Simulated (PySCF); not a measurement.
# Telling isomers of C₅H₅F₆P apart by NMR

- GFN2-xTB geometry
- σ from GIAO-PBE0/pcSseg-1
- program: PySCF 2.14
- one computed conformer, no relativistic terms, fast rotation and ring inversion assumed for equivalent nuclei, no solvent model

Shifts are taken against calculated references (same method and geometry level): TMS for 1H (σref 31.72) and 13C (σref 186.93). Splittings of carbon signals by F and P are missing where no couplings were computed. Where no couplings were computed, multiplicities follow the n + 1 count of equivalent neighbours, and m marks all less simple cases (inequivalent or close neighbours, rings, F or P nearby). Shifts are as computed. Against solution values, carbons near 30 ppm lie about +3 ppm off and those near 130 ppm about +5 ppm. Of 1211 compounds with measured shifts, 218 miss one by over three times the rms of a fit or turn the order of signals round; such compounds aren't used in these exercises.

(1) Tabulate the signals of `C=C(C)P(C(F)(F)F)C(F)(F)F`, `C/C(=P\CC(F)(F)F)C(F)(F)F`, `FC(F)(F)C1CP(C(F)(F)F)C1`, `FC(F)(F)P(C1CC1)C(F)(F)F` and their relative energies.

(2) What is the quickest way to tell C/C(=P\CC(F)(F)F)C(F)(F)F from FC(F)(F)C1CP(C(F)(F)F)C1?

(3) What is the quickest way to tell FC(F)(F)C1CP(C(F)(F)F)C1 from FC(F)(F)P(C1CC1)C(F)(F)F?

(4) What is the quickest way to tell C=C(C)P(C(F)(F)F)C(F)(F)F from C/C(=P\CC(F)(F)F)C(F)(F)F?

Answers

(1) 
| SMILES | carbon types | δC | δH | E rel. (kcal/mol) |
| --- | --- | --- | --- | --- |
| C=C(C)P(C(F)(F)F)C(F)(F)F | 3×C 1×CH2 1×CH3 | 142.0, 138.5, 133.4, 24.5 | 6.26 (m, 1H), 6.25 (m, 1H), 2.23 (m, 3H) | 19.2 |
| C/C(=P\CC(F)(F)F)C(F)(F)F | 3×C 1×CH2 1×CH3 | 201.0, 135.7, 134.1, 41.1, 21.9 | 2.69 (m, 2H), 2.44 (m, 3H) | 2.5 |
| FC(F)(F)C1CP(C(F)(F)F)C1 | 2×C 1×CH 2×CH2 | 142.9, 137.9, 43.1, 19.8 | 3.23 (m, 1H), 2.90 (m, 2H), 2.13 (m, 2H) | 0.0 |
| FC(F)(F)P(C1CC1)C(F)(F)F | 2×C 1×CH 2×CH2 | 138.5, 5.8, 5.7 | 1.78 (m, 1H), 1.11 (m, 2H), 0.76 (m, 2H) | 18.2 |

Energies are electronic energies at PBE0/pcSseg-1 on these geometries, without zero-point or thermal terms, each for the one conformer computed, which needn't be the lowest.

(2) Count the carbon signals: 5 against 4. The first has a methyl carbon (CH3) at 21.9 ppm, the second an sp3 CH in a ring at 43.1 ppm. Their most deshielded carbons lie at 201.0 and 142.9 ppm. In the proton spectra the most deshielded non-exchanging signals are 2.69 (m, 2H) and 3.23 (m, 1H).

(3) Count the carbon signals: 4 against 3. The first has an sp3 CH in a ring at 43.1 ppm, the second a three-membered-ring carbon (CH) at 5.7 ppm. Their most deshielded carbons lie at 142.9 and 138.5 ppm. In the proton spectra the most deshielded non-exchanging signals are 3.23 (m, 1H) and 1.78 (m, 1H).

(4) Count the carbon signals: 4 against 5. The first has a terminal =CH2 carbon at 133.4 ppm, the second an sp3 CH2 bonded to P at 41.1 ppm. Their most deshielded carbons lie at 142.0 and 201.0 ppm. In the proton spectra the most deshielded non-exchanging signals are 6.26 (m, 1H) and 2.69 (m, 2H).

Time and hardware: 4 timed runs behind this (PBE0/pcSseg-1 NMR shielding; inputs of 17 atoms) took 41 s to 2.8 min of wall time each, on one thread of Arm Neoverse V1 or Arm Neoverse V2 (where recorded). Some hosts were shared with other jobs, which can slow a run.
